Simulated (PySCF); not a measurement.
# Whose spectrum? (BN-doped PAH)

All values: TDA CAM-B3LYP/def2-SVP, gas phase, PySCF SCF with an in-house response code, fitting set def2-universal-JFIT up to Ne and JKFIT beyond, grid level 1 (kernel 0), vertical, one conformer each, geometries GFN2-xTB; core orbitals frozen in the response, virtual orbitals above 1.5 Eh left out. The lowest 6 singlets were sought, and the brightest is taken among them. The runs took about 3 CPU minutes each on shared server CPUs.

One system has its HOMO at -6.57 eV, its LUMO at -0.71 eV and these singlet states:

```json
{"state": "S1", "eV": "3.65", "f": "0.181"}
{"state": "S2", "eV": "4.02", "f": "0.032"}
{"state": "S3", "eV": "4.32", "f": "0.041"}
{"state": "S4", "eV": "4.76", "f": "0.347"}
{"state": "S5", "eV": "4.82", "f": "0.098"}
{"state": "S6", "eV": "4.94", "f": "0.476"}
```

Question: Which is it?
A. B1Nc2cccc3c4cccc5ccc6ccc1c(c23)c6c54 (C20H12BN)
B. B1C=Cc2ccc3ccc4ccc5cccc6c5c4c3c2N16 (C20H12BN)
C. B1C=c2ccc3cccc4c5cccc6c5c(c2c34)N1C=C6 (C20H12BN)
D. B1C=Cc2c3c4c(ccc5ccc6cccc2c6c54)C=CN13 (C20H12BN)
E. B1C=c2ccc3ccc4c5c6c(c(c2c35)N1)=CC=CB6NC=4 (C18H12B2N2)

Answer: B.

Question: How do the candidates compare?

Answer: 
```json
{"system": "B1C=Cc2c3c4c(ccc5ccc6cccc2c6c54)C=CN13", "HOMO / eV": "-6.26", "LUMO / eV": "-0.68", "S1 / eV": "3.59", "f(S1)": "0.264", "brightest state sought / eV": "5.11"}
{"system": "B1C=Cc2ccc3ccc4ccc5cccc6c5c4c3c2N16", "HOMO / eV": "-6.57", "LUMO / eV": "-0.71", "S1 / eV": "3.65", "f(S1)": "0.181", "brightest state sought / eV": "4.94"}
{"system": "B1C=c2ccc3ccc4c5c6c(c(c2c35)N1)=CC=CB6NC=4", "HOMO / eV": "-6.13", "LUMO / eV": "-1.61", "S1 / eV": "2.90", "f(S1)": "0.388", "brightest state sought / eV": "4.63"}
{"system": "B1C=c2ccc3cccc4c5cccc6c5c(c2c34)N1C=C6", "HOMO / eV": "-6.54", "LUMO / eV": "-1.03", "S1 / eV": "3.47", "f(S1)": "0.268", "brightest state sought / eV": "4.53"}
{"system": "B1Nc2cccc3c4cccc5ccc6ccc1c(c23)c6c54", "HOMO / eV": "-6.83", "LUMO / eV": "-0.79", "S1 / eV": "3.88", "f(S1)": "0.045", "brightest state sought / eV": "5.12"}
```

Hardware used for the timed runs behind this: one thread of Arm Neoverse V1 or Arm Neoverse V2. The hosts were shared with other jobs.
